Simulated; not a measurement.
Input (CAM-B3LYP/def2-TZVPD):

Input:
```yaml
crystal:
  periodic: [false, false, false]
  atoms:
    - {symbol: C, position_ang: [2.37448486, -0.15503222, 0.29547570]}
    - {symbol: C, position_ang: [1.01288533, -0.26398422, 0.20053783]}
    - {symbol: C, position_ang: [0.06029789, 0.67171240, -0.24689672]}
    - {symbol: C, position_ang: [-1.33713357, 0.45997030, -0.30670933]}
    - {symbol: C, position_ang: [-2.12531577, -0.61491495, 0.01931057]}
    - {symbol: H, position_ang: [2.98093580, -0.97328610, 0.66412678]}
    - {symbol: H, position_ang: [2.89600473, 0.75290023, 0.00569068]}
    - {symbol: H, position_ang: [0.59759750, -1.22179676, 0.51971173]}
    - {symbol: H, position_ang: [0.42439930, 1.64258659, -0.57609986]}
    - {symbol: H, position_ang: [-1.88989010, 1.32306638, -0.68688310]}
    - {symbol: H, position_ang: [-3.20024188, -0.56775277, -0.10578297]}
    - {symbol: H, position_ang: [-1.72011772, -1.54222548, 0.40892849]}
basis:
  gaussian:
    orbitals: def2-TZVPD
hamiltonian:
  xc: {name: CAM-B3LYP}
total_charge: -1
output: {forces: true}
```

End of the output:

```
WARN dft: RAYON_NUM_THREADS=4 ignored (pool sized by the plan → 4); use --threads N
Functional definition: CAM-B3LYP
integrals: 0.18 GiB planned
1227 factors; their error is unknown
integrals: 0.22 GiB planned
569 factors; integrals over basis functions are off by at most 1.1e-5 eV
mean field: 1.93 GiB planned
mean field evaluation 1: about -5291.9775 eV, gradient 4.4e1 eV
mean field evaluation 2: about -5292.8189 eV, gradient 4.0e1 eV
mean field evaluation 4: about -5296.7392 eV, gradient 1.3e0 eV
mean field evaluation 8: about -5296.7438 eV, gradient 4.7e-2 eV
mean field evaluation 16: about -5296.7158 eV, gradient 1.7e-4 eV
mean field -5296.71584102 eV, -194.6507169146 hartree, gradient 1.6e-5 eV, S^2 0.000000; 0 other end points of the search recorded, 0 dependent functions left out
the calculation of the forces begins
reference -5296.71599115 eV, -194.6507224316 hartree; 19, 19 occupied and 229, 229 virtual orbitals, 1227 factors
Total energy: -5296.71599115 eV, -194.6507224316 hartree
Atom 0 at     2.374485    -0.155032     0.295476 Å, force    -0.322193    -0.013117    -0.027233 eV/Å
Atom 1 at     1.012885    -0.263984     0.200538 Å, force     0.243982     0.009297     0.020862 eV/Å
Atom 2 at     0.060298     0.671712    -0.246897 Å, force    -0.046112     0.028337    -0.015274 eV/Å
Atom 3 at    -1.337134     0.459970    -0.306709 Å, force    -0.046523    -0.206313     0.073037 eV/Å
Atom 4 at    -2.125316    -0.614915     0.019311 Å, force     0.172303     0.200465    -0.058275 eV/Å
Atom 5 at     2.980936    -0.973286     0.664127 Å, force    -0.032796     0.006792    -0.005832 eV/Å
Atom 6 at     2.896005     0.752900     0.005691 Å, force    -0.025791    -0.016772     0.003740 eV/Å
Atom 7 at     0.597598    -1.221797     0.519712 Å, force     0.026274     0.023943    -0.006392 eV/Å
Atom 8 at     0.424399     1.642587    -0.576100 Å, force    -0.018660    -0.028639     0.008920 eV/Å
Atom 9 at    -1.889890     1.323066    -0.686883 Å, force     0.022564    -0.042563     0.018279 eV/Å
Atom 10 at    -3.200242    -0.567753    -0.105783 Å, force     0.026262     0.018157    -0.004214 eV/Å
Atom 11 at    -1.720118    -1.542225     0.408928 Å, force     0.000690     0.020412    -0.007617 eV/Å
Dipole moment:    -0.015925     0.064577    -0.025905 e Å
```
